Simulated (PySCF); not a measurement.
Identify the unknown among the candidates.

All candidates are C6H5N.

| technique | computed result |
| --- | --- |
| UV, first state | lowest singlet excitation: 4.00 eV (310 nm, f = 0.000) [TDDFT wB97X-D/def2-SVPD] |
| Polarisability | 90.8 au [wB97X-D/def2-SVPD] |
| UV, strongest line | among the 8 lowest singlet transitions: S2 at 4.87 eV (255 nm, f = 0.660) [TDDFT wB97X-D/def2-SVPD] |
| Rotational structure | rotational constants A, B, C: 5.131, 1.527, 1.185 GHz [GFN2-xTB] |
| Triplet | lowest triplet excitation (Tamm–Dancoff): 2.45 eV [TDA wB97X-D/def2-SVPD] |
| Dipole | 4.45 D [wB97X-D/def2-SVPD] |

The electronic properties come from PySCF, for the isolated species, density fitting. Levels stand in brackets. Geometry: GFN2-xTB; no solvent, vibrations or thermal averaging.

Question: Which candidate is it?
A. `CC#C/C=C/C#N`
B. `C=C=C/C=C/C#N`
C. `C=C=C=C(C)C#N`
D. `[H]/N=C1/C=C(C#C)C1`

Answer: C. It is `C=C=C=C(C)C#N`. Numbering: `[CH2:1]=[C:2]=[C:3]=[C:4]([CH3:5])[C:6]#[N:7]`. Its formula, C6H5N, gives 5 degrees of unsaturation: 0 rings and 5 π bonds in the structure found. S1 is mainly HOMO−1→LUMO (weight 0.99); the largest Löwdin shares of the orbital it empties are 0.36 on a central carbon of cumulated double bonds, 0.34 on a central carbon of cumulated double bonds, 0.09 on an outer carbon of cumulated double bonds and 0.05 on an outer carbon of cumulated double bonds, of the orbital it fills 0.23 on an outer carbon of cumulated double bonds, 0.18 on an outer carbon of cumulated double bonds, 0.17 on a central carbon of cumulated double bonds and 0.16 on a central carbon of cumulated double bonds. The optimised geometry has point group Cs and is an asymmetric top.

The others, at the same levels:
- `[H]/N=C1/C=C(C#C)C1` fails: its computed lowest singlet excitation is 4.34 eV (286 nm, f = 0.001) (against 4.00 eV), lowest triplet excitation (Tamm–Dancoff) is 3.01 eV (against 2.45 eV) and static isotropic polarisability is 81.9 au (against 90.8 au).
- `C=C=C/C=C/C#N` fails: its computed lowest singlet excitation is 5.23 eV (237 nm, f = 0.990) (against 4.00 eV), lowest triplet excitation (Tamm–Dancoff) is 2.97 eV (against 2.45 eV) and rotational constant A is 16.750 GHz (against 5.131 GHz).
- `CC#C/C=C/C#N` fails: its computed lowest singlet excitation is 4.76 eV (260 nm, f = 0.000) (against 4.00 eV), lowest triplet excitation (Tamm–Dancoff) is 2.96 eV (against 2.45 eV) and static isotropic polarisability is 85.6 au (against 90.8 au).

Each candidate is one conformer, not necessarily the lowest. The conformers computed, where there is a choice (atom-mapped SMILES and torsion angles):
- `[CH2:1]=[C:2]=[CH:3]/[CH:4]=[CH:5]/[C:6]#[N:7]`: C2–C3–C4–C5 180°

Run times: 4 timed runs behind this (TDDFT wB97X-D/def2-SVPD; inputs of 12 atoms) took 22 to 43 s of wall time each, on one thread of various Arm Neoverse processors (where recorded). Some hosts were shared with other jobs.
